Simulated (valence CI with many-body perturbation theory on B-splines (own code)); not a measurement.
Pa VIII: E2, M1 decay

Level of theory: valence CI with perturbative core correlation (CI+MBPT): six valence electrons over a frozen Dirac-Fock core [Xe] 4f14 5d10, a basis of 9 s, 9 p, 8 d, 6 f, 3 g, 1 h functions for each j, with the one-electron correlation potential Σ1, the two-electron term Σ2, the three-electron term Σ3, Breit, model QED; selected CI, second order for the rest, scaled by the run's own slope (own B-spline code, finite nucleus).

No measured levels were compared; by estimate levels hold to about 250 cm⁻¹ or 0.2 % of their energy and the worst to 1 %, as in measured heavy ions of charge 2 to 7; those with d or f electrons hold less well. Among the levels kept, up to 700 cm⁻¹ of a level comes from second order outside the variational space, and about a tenth of that is noise between levels of different J, which matters for small intervals.

Lines 51 to 100 of 120 in falling wavelength, among levels below 201030 cm⁻¹, chosen from the decays that carry over 1 % of a level's rate. Wavelengths and rates use the calculated energies, so an error of 300 cm⁻¹ moves a line at 1229 Å by 0.37 % and its rate by three times that or more. Electric multipoles are in the length gauge, E1 and E2 with the static RPA response of the core. S is in atomic units (e²a₀⁴ for E2 and M2, e²a₀⁶ for E3), for M1 in squared Bohr magnetons. Weak lines are less certain than strong ones. Lines between different terms over intervals too small for the method are left out, as are lines whose strength nearly cancels. Where a level lies close to another of its J and parity, the split of strength between their lines is uncertain. The highest levels of a list are the least certain.

Levels are named by their leading jj configuration (3d3/2^4 stands for four electrons in 3d with j = 3/2), which in mixed levels can hold well under half, so a name can repeat and another be missing. Letters in brackets count levels of one name in rising energy.

```tsv
λ vac (Å)	Upper	Lower	Type	A (s⁻¹)	S (a.u.)
1229	(5f5/2 6s^2 6p1/2 6p3/2^2) J=2 [b]	(5f5/2 6s^2 6p1/2^2 6p3/2) J=2	M1	9.61e+02	3.31e-01
1226	(5f7/2 6s^2 6p1/2 6p3/2^2) J=2 [a]	(5f7/2 6s^2 6p1/2^2 6p3/2) J=3	M1	4.28e+03	1.46e+00
1224	(6s^2 6p1/2 6p3/2^3) J=1	(6s^2 6p1/2^2 6p3/2^2) J=2	M1	8.48e+03	1.73e+00
1224	(6s^2 6p1/2 6p3/2^3) J=1	(6s^2 6p1/2^2 6p3/2^2) J=2	E2	4.24e+02	3.11e+00
1220	(5f7/2 6s^2 6p1/2 6p3/2^2) J=6	(5f7/2 6s^2 6p1/2^2 6p3/2) J=5	M1	1.39e+03	1.22e+00
1220	(5f7/2 6s^2 6p1/2 6p3/2^2) J=6	(5f7/2 6s^2 6p1/2^2 6p3/2) J=5	E2	2.96e+02	9.26e+00
1211	(5f5/2 6s^2 6p1/2 6p3/2^2) J=5	(5f5/2 6s^2 6p1/2^2 6p3/2) J=4	M1	1.40e+03	1.01e+00
1211	(5f5/2 6s^2 6p1/2 6p3/2^2) J=5	(5f5/2 6s^2 6p1/2^2 6p3/2) J=4	E2	2.71e+02	6.93e+00
1205	(5f7/2 6s^2 6p1/2 6p3/2^2) J=4	(5f5/2 6s^2 6p1/2^2 6p3/2) J=3	M1	1.13e+02	6.62e-02
1177	(5f5/2 6s^2 6p1/2 6p3/2^2) J=1 [b]	(5f5/2 6s^2 6p1/2^2 6p3/2) J=1	M1	4.48e+02	8.14e-02
1171	(5f5/2 6s^2 6p1/2 6p3/2^2) J=1 [b]	(5f5/2 6s^2 6p1/2^2 6p3/2) J=2	E2	3.25e+02	1.91e+00
1171	(5f5/2 6s^2 6p1/2 6p3/2^2) J=1 [b]	(5f5/2 6s^2 6p1/2^2 6p3/2) J=2	M1	3.10e+02	5.53e-02
1168	(5f7/2 6s^2 6p1/2 6p3/2^2) J=2 [a]	(5f5/2 6s^2 6p1/2^2 6p3/2) J=2	M1	1.57e+02	4.64e-02
1165	(5f5/2 6s^2 6p1/2 6p3/2^2) J=4 [b]	(5f5/2 6s^2 6p1/2^2 6p3/2) J=4	M1	8.55e+02	4.51e-01
1165	(5f5/2 6s^2 6p1/2 6p3/2^2) J=4 [b]	(5f5/2 6s^2 6p1/2^2 6p3/2) J=4	E2	2.73e+02	4.71e+00
1158	(5f5/2 6s^2 6p1/2 6p3/2^2) J=3 [b]	(5f5/2 6s^2 6p1/2^2 6p3/2) J=3	E2	2.34e+02	3.04e+00
1158	(5f5/2 6s^2 6p1/2 6p3/2^2) J=3 [b]	(5f5/2 6s^2 6p1/2^2 6p3/2) J=3	M1	1.76e+02	7.10e-02
1152	(5f7/2 6s^2 6p1/2 6p3/2^2) J=5 [b]	(5f5/2 6s^2 6p1/2^2 6p3/2) J=4	M1	8.19e+01	5.10e-02
1150	(5f5/2 6s^2 6p1/2 6p3/2^2) J=3 [a]	(6s^2 6p1/2 6p3/2^3) J=2	M1	2.37e+02	9.36e-02
1147	(6s^2 6p1/2 6p3/2^3) J=2	(6s^2 6p1/2^2 6p3/2^2) J=2	M1	4.65e+03	1.30e+00
1147	(6s^2 6p1/2 6p3/2^3) J=2	(6s^2 6p1/2^2 6p3/2^2) J=2	E2	4.72e+02	4.19e+00
1141	(5f5/2 6s^2 6p1/2 6p3/2^2) J=5	(5f5/2 6s^2 6p1/2^2 6p3/2) J=3	E2	2.75e+02	5.22e+00
1126	(6s^2 6p3/2^4) J=0	(6s^2 6p1/2 6p3/2^3) J=2	E2	2.07e+03	3.34e+00
1123	(5f7/2 6s^2 6p1/2 6p3/2^2) J=3	(5f5/2 6s^2 6p1/2^2 6p3/2) J=2	M1	5.88e+02	2.16e-01
1117	(5f7/2 6s^2 6p1/2 6p3/2^2) J=6	(5f5/2 6s^2 6p1/2^2 6p3/2) J=4	E2	1.66e+02	3.35e+00
1111	(5f5/2 6s^2 6p1/2 6p3/2^2) J=2 [b]	(5f5/2 6s^2 6p1/2^2 6p3/2) J=3	E2	5.37e+02	4.06e+00
1105	(5f5/2 6s^2 6p1/2 6p3/2^2) J=1 [a]	(6s^2 6p1/2 6p3/2^3) J=2	M1	8.93e+02	1.34e-01
1105	(5f5/2 6s^2 6p1/2 6p3/2^2) J=1 [a]	(6s^2 6p1/2 6p3/2^3) J=2	E2	1.47e+02	6.51e-01
1100	(5f5/2 6s^2 6p1/2 6p3/2^2) J=4 [b]	(5f5/2 6s^2 6p1/2^2 6p3/2) J=3	M1	3.05e+03	1.35e+00
1098	(5f5/2 6s^2 6p1/2^2 6p3/2) J=2	(6s^2 6p1/2^2 6p3/2^2) J=0	E2	1.96e+02	1.40e+00
1092	(5f5/2 6s^2 6p1/2^2 6p3/2) J=1	(6s^2 6p1/2^2 6p3/2^2) J=0	M1	6.19e+01	8.98e-03
1088	(5f7/2 6s^2 6p1/2 6p3/2^2) J=5 [b]	(5f5/2 6s^2 6p1/2^2 6p3/2) J=3	E2	1.17e+02	1.76e+00
1080	(5f7/2 6s^2 6p1/2 6p3/2^2) J=3	(5f5/2 6s^2 6p1/2^2 6p3/2) J=4	M1	1.99e+03	6.50e-01
1080	(5f7/2 6s^2 6p1/2 6p3/2^2) J=3	(5f5/2 6s^2 6p1/2^2 6p3/2) J=4	E2	2.84e+02	2.61e+00
1061	(6s^2 6p3/2^4) J=0	(6s^2 6p1/2 6p3/2^3) J=1	M1	2.14e+04	9.46e-01
1043	(5f5/2 6s^2 6p1/2 6p3/2^2) J=1 [a]	(6s^2 6p1/2 6p3/2^3) J=1	E2	1.48e+02	4.87e-01
1013	(5f5/2 6s^2 6p1/2^2 6p3/2) J=3	(6s^2 6p1/2^2 6p3/2^2) J=2	E2	1.79e+01	1.19e-01
1013	(5f5/2 6s^2 6p1/2^2 6p3/2) J=3	(6s^2 6p1/2^2 6p3/2^2) J=2	M1	9.18e-01	2.47e-04
967.5	(5f5/2 6s^2 6p1/2 6p3/2^2) J=3 [b]	(6s^2 6p1/2 6p3/2^3) J=1	E2	3.29e+02	1.74e+00
963.1	(5f5/2 6s^2 6p1/2^2 6p3/2) J=4	(6s^2 6p1/2^2 6p3/2^2) J=2	E2	6.43e+01	4.28e-01
946.7	(5f5/2 6s^2 6p1/2 6p3/2^2) J=1 [b]	(6s^2 6p1/2 6p3/2^3) J=2	M1	2.09e+02	1.97e-02
945.2	(5f7/2 6s^2 6p1/2 6p3/2^2) J=2 [a]	(6s^2 6p1/2 6p3/2^3) J=2	E2	1.66e+02	5.60e-01
945.2	(5f7/2 6s^2 6p1/2 6p3/2^2) J=2 [a]	(6s^2 6p1/2 6p3/2^3) J=2	M1	1.23e+02	1.93e-02
931.3	(5f5/2 6s^2 6p1/2^2 6p3/2) J=2	(6s^2 6p1/2^2 6p3/2^2) J=2	E2	1.32e+03	4.12e+00
931.3	(5f5/2 6s^2 6p1/2^2 6p3/2) J=2	(6s^2 6p1/2^2 6p3/2^2) J=2	M1	1.05e+03	1.57e-01
927.1	(5f5/2 6s^2 6p1/2^2 6p3/2) J=1	(6s^2 6p1/2^2 6p3/2^2) J=2	E2	4.54e+02	8.32e-01
927.1	(5f5/2 6s^2 6p1/2^2 6p3/2) J=1	(6s^2 6p1/2^2 6p3/2^2) J=2	M1	2.07e+02	1.83e-02
922.8	(5f7/2 6s^2 6p1/2^2 6p3/2) J=2	(6s^2 6p1/2^2 6p3/2^2) J=0	E2	1.52e+03	4.53e+00
915.0	(5f7/2 6s^2 6p1/2 6p3/2^2) J=3	(6s^2 6p1/2 6p3/2^3) J=2	E2	3.72e+02	1.49e+00
915.0	(5f7/2 6s^2 6p1/2 6p3/2^2) J=3	(6s^2 6p1/2 6p3/2^3) J=2	M1	2.50e+02	4.96e-02
```

The run behind this took 30 min (wall time) on one thread of Intel Xeon at 2.3 GHz. The host was shared, so the time is rough.
